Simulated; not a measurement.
Reactions of `[F][GeH2][GaH2]`.

Gas-phase electronic energies from the program, PBE0-D4/def2-TZVP geometries. CBS: MP2 limit from def2 TZ/QZ plus the TZ coupled-cluster correction, frozen cores. This one scheme is used for every species, atoms too. DFT in def2-TZVPP. Open shells (•) are unrestricted, without spin–orbit coupling. Spin–orbit coupling would lower the free atoms: a little for F; clearly for Ga, Ge. Elements past krypton have def2 core potentials. Bonds to Ga, Ge, I, Te, Zn are less sure, by a few kJ/mol each and by 10 to 20 or more in all where they break to atoms, as the def2 sets lack core-valence functions. Scalar relativity is left out up to krypton. One conformer a species, not always the lowest. Close contacts that the SMILES don't draw, and that count in the energies: Ga···O 2.21 Å in `OB[NH][GaH2]`.

| reaction | r2SCAN-D4 (eV) | B2PLYP (eV) | CCSD(T)/CBS(def2) (eV) |
| --- | --- | --- | --- |
| `[F][GeH2][GaH2]` + `[CH3][Zn][TeH]` → `[CH3][Zn][Te][GeH2][F]` + `[GaH3]` | -0.57 | -0.51 | -0.57 |
| `[F][GeH2][GaH2]` + `BCS` → `BC[S][GeH2][F]` + `[GaH3]` | -0.26 | -0.23 | -0.25 |
| `[F][GeH2][GaH2]` + H₂ → `[F][GeH3]` + `[GaH3]` | 0.20 | 0.12 | 0.18 |
| `[F][GeH2][GaH2]` + `[NH2][GeH3]` → `[F][GeH2][NH][GeH3]` + `[GaH3]` | 0.05 | 0.01 | -0.02 |
| `[F][GeH2][GaH2]` → F• + Ga• + Ge• + 4 H• | 18.67 | 18.29 | 18.73 |
| `[F][GeH2][GaH2]` + HI → `[GaH2][I]` + `[F][GeH3]` | -1.15 | -1.16 | -1.16 |
| `[F][GeH2][GaH2]` + `NBO` → `OB[NH][GaH2]` + `[F][GeH3]` | -0.04 | -0.04 | -0.10 |
| `[F][GeH2][GaH2]` → `[GaH2]`• + `[F][GeH2]`• | 2.87 | 2.91 | 3.22 |
| `[F][GeH2][GaH2]` + `O[SiH3]` → `[SiH3][O][GaH2]` + `[F][GeH3]` | -0.55 | -0.60 | -0.57 |
| `[F][GeH2][GaH2]` + `[OH][AlH2]` → `[AlH2][O][GaH2]` + `[F][GeH3]` | -0.52 | -0.58 | -0.52 |

Largest T1 diagnostic: 0.015, for `[AlH2][O][GaH2]`.

Wall times of runs on species here (2 to 11 atoms): PBE0-D4/def2-TZVPP single point (20 runs), 0.05 to 4.9 s each on 2 to 4 threads, plus one NVIDIA H100 GPU for one of the runs; PBE0-D4/def2-TZVP vibrational analysis (18 runs), 0.15 s to 2.4 min each on 2 to 4 threads, plus one NVIDIA H100 GPU for 2 of the runs. They ran on various AMD EPYC and Arm Neoverse processors (where recorded). Some hosts and some GPUs were shared with other jobs. The program was a development build.
